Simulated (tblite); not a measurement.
Species: C₅H₁₂FNSi₂.
Z-matrix (Å and degrees, GFN2-xTB geometry), rows numbered from 1:
```
C 
C   1  1.3240
F   2  1.3628  1  118.40
Si  2  1.8775  1  129.16  3   179.25
C   4  1.8853  2  117.75  1    26.21
C   5  1.5244  4   67.15  2  -105.89
N   6  1.4199  4  123.21  5  -110.93
C   7  1.4409  6  112.67  4   -72.85
Si  7  1.7200  6  123.92  4   105.78
H   1  1.0731  2  119.91  3  -179.57
H   1  1.0770  2  122.08  3     0.06
H   4  1.4508  2  114.67  1   176.81
H   5  1.0799  4  118.88  6   107.41
H   5  1.0806  4  120.88  6  -107.16
H   6  1.0918  4  114.73  5   106.23
H   8  1.0972  7  110.50  6    63.11
H   8  1.0955  7  110.51  6   -56.28
H   8  1.0861  7  110.19  6  -176.51
H   9  1.4624  7  108.67  6    40.31
H   9  1.4610  7  105.83  6   160.56
H   9  1.4768  7  113.55  6   -80.54
```

Calculated harmonic vibrations of the isolated species, GFN2-xTB (tblite), most abundant isotopes, no scaling. This tight-binding method is rough: wavenumbers can miss measured ones by several per cent, in bad cases by 10 to 20. Modes of hydrogen on silicon can be 10 to 20 % off. One conformer, not necessarily the lowest.

Harmonic wavenumbers (cm⁻¹): 29.3, 57.7, 67.9, 87.9, 110.4, 142.3, 180.3, 202.6, 236.5, 290.8, 356.6, 371.4, 411.6, 418.4, 465.4, 566.7, 572.3, 598.7, 633.6, 640.6, 705.5, 716.7, 736.9, 767.8, 772.0, 816.0, 833.8, 872.6, 919.5, 929.4, 971.0, 1044.1, 1088.3, 1105.3, 1107.8, 1158.6, 1213.2, 1293.0, 1303.2, 1365.0, 1420.5, 1427.6, 1477.3, 1502.8, 1655.3, 2126.5, 2259.5, 2269.4, 2369.4, 2889.3, 2900.4, 2930.4, 3041.7, 3063.3, 3083.7, 3109.2, 3166.7.

A = 1817, B = 704.5, C = 646.8 MHz; mass 161.049 u (most abundant isotopes); point group C1, symmetry number 1.

Problem. Zero-point energy?

Solution. Half the sum of the wavenumbers: 33427 cm⁻¹ = 95.57 kcal/mol.

Problem. Entropy at 273.15 K, 1 bar (ideal gas, RRHO, classical rotation)?

Solution. Translation 40.73, rotation 30.08, vibration 38.40: S = 109.2 cal/(mol K).

Problem. And Cp and H(273.15 K) − H(0)?

Solution. Cp = 45.53 cal/(mol K), of which vibrations give 37.58 (their classical limit is 57 R = 113.3); H(273.15 K) − H(0) = 7.52 kcal/mol without the zero-point energy, 5.34 from vibrations.

Problem. Which modes carry the vibrational entropy at 273.15 K?

Solution. 29.3 cm⁻¹: 5.70; 57.7 cm⁻¹: 4.36; 67.9 cm⁻¹: 4.04; 87.9 cm⁻¹: 3.54; 110.4 cm⁻¹: 3.09; 142.3 cm⁻¹: 2.61 cal/(mol K); the other 51 give 15.06 together.

Problem. How do the functions run with temperature in this model?

Solution. 
```tsv
T (K)	S (cal/(mol K))	Cp (cal/(mol K))	H − H(0) (kcal/mol)	G − H(0) (kcal/mol)	ln q(vib)
50	63.1	16.2	0.58	-2.58	1.08
100	76.6	23.2	1.57	-6.09	3.01
298.15	113.3	48.6	8.69	-25.10	10.38
373.15	125.2	57.1	12.66	-34.05	13.03
500	143.6	68.8	20.68	-51.11	17.39
750	174.7	84.5	40.01	-91.03	25.41
1000	200.5	94.7	62.49	-138.03	32.64
```

q(vib) and H(0) count from the zero-point level.

Hindered rotation and anharmonicity are outside this model. Other conformers, if any are populated, would add a mixing term that is left out. The structure is chiral; the term R ln 2 for an equal mix with its mirror image is left out.

The run took 2.0 s wall on one thread of an AMD EPYC 7R43, on a shared host. This covers the Hessian and the dipole derivatives.
